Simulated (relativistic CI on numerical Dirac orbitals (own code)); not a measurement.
Radial Dirac CI calculation of Hs I.

Command:

```sh
python run_levels.py task.json out
```

Input:

```
atom Hs  Z=108  charge=0  electrons=108
nucleus A=269  rms_radius_fm=5.9666
hamiltonian dirac-coulomb  breit=on  qed=on  c_scale=1
orbitals kli  potential=per-configuration
slater_scale 1
correlation none
mixing on
grid step=0.0125 r_max=323.6
scf mixing=2.5 start=green max_iterations=56 tolerance=2e-08 node_fill=0.05
configurations
  [Rn] 5f14 6d6 7s2
end
```

Output:

```
SCF 1: [Rn] 5f14 6d6 7s2
 iter      energy (Ha)   residual   last orbital (Ha)
    1    -42805.529811   2.62e+00     -0.63266
    2    -41895.978911   2.75e+01     -0.04985
    3    -42695.803892   4.46e+00     -1.93687
    4    -42828.246780   1.53e+00     -0.68046
    5    -42837.003771   5.51e-01     -0.78896
    6    -42837.106073   5.28e-01     -0.76820
    7    -42837.470658   2.17e-01     -0.67710
    8    -42837.457868   2.51e-01     -0.67414
    9    -42837.457734   2.51e-01     -0.67431
   10    -42837.504322   9.30e-02     -0.54328
   11    -42837.497267   6.91e-02     -0.40652
   12    -42837.502074   3.62e-02     -0.44362
   13    -42837.512354   1.12e-02     -0.43433
   14    -42837.512045   4.12e-03     -0.43190
   15    -42837.512359   1.41e-03     -0.43190
   16    -42837.511558   1.26e-03     -0.43219
   17    -42837.511882   1.31e-04     -0.43228
   18    -42837.511831   1.73e-04     -0.43232
   19    -42837.511897   1.01e-04     -0.43234
   20    -42837.511874   6.88e-06     -0.43232
   21    -42837.511871   6.50e-06     -0.43232
   22    -42837.511873   1.80e-06     -0.43232
   23    -42837.511873   2.49e-07     -0.43232
   24    -42837.511873   2.71e-07     -0.43232
   25    -42837.511873   5.82e-08     -0.43232
   26    -42837.511873   7.83e-08     -0.43232
   27    -42837.511873   3.89e-09     -0.43232
orbital energies (Ha): 5f5/2 -1.7963  5f7/2 -1.6342  6s -3.9565  6p1/2 -2.7612  6p3/2 -1.6470  7s -0.4323  6d3/2 -0.3826  6d5/2 -0.3130
configuration averages (Ha): Dirac-Coulomb, Breit, QED
  6d6                         -42837.511873   68.926802   49.613054
levels: no., configuration, term, J, E (cm-1), weight
   1 6d6                    5D   4                0.0  0.73
   2 6d6                    5D   2             4757.7  0.49
   3 6d6                    5D   3             6812.2  0.88
   4 6d6                    5D   0             8916.0  0.66
   5 6d6                    5D   1             9211.0  0.76
   6 6d6                    3H   4            12866.4  0.27
   7 6d6                    3H   5            16863.9  0.51
   8 6d6                    3H   6            16977.8  0.80
   9 6d6                    5D   2            19226.7  0.44
  10 6d6                    3F   3            20117.4  0.45
  11 6d6                    3F   2            21038.7  0.58
  12 6d6                    3H   4            24950.9  0.51
  13 6d6                    1S   0            25454.9  0.59
  14 6d6                    3D   1            26758.5  0.72
lowest total energy -42719.102680 Ha
end: converged
```

Against the reference input this run has: SCF mixing 2.5. The reference run ends at -42719.102680 Ha with Breit and QED terms. The iteration limit was 56 against 150. The change (SCF mixing 2.5) leaves the energy and the levels as they were.

With so few configurations and no correlation, terms lie too far apart (by 10 to 50 % or more near neutrality), their order can be wrong, and levels of other configurations are missing. Terms and fine structure of an open d or f shell near neutrality can be off by tens of per cent either way.
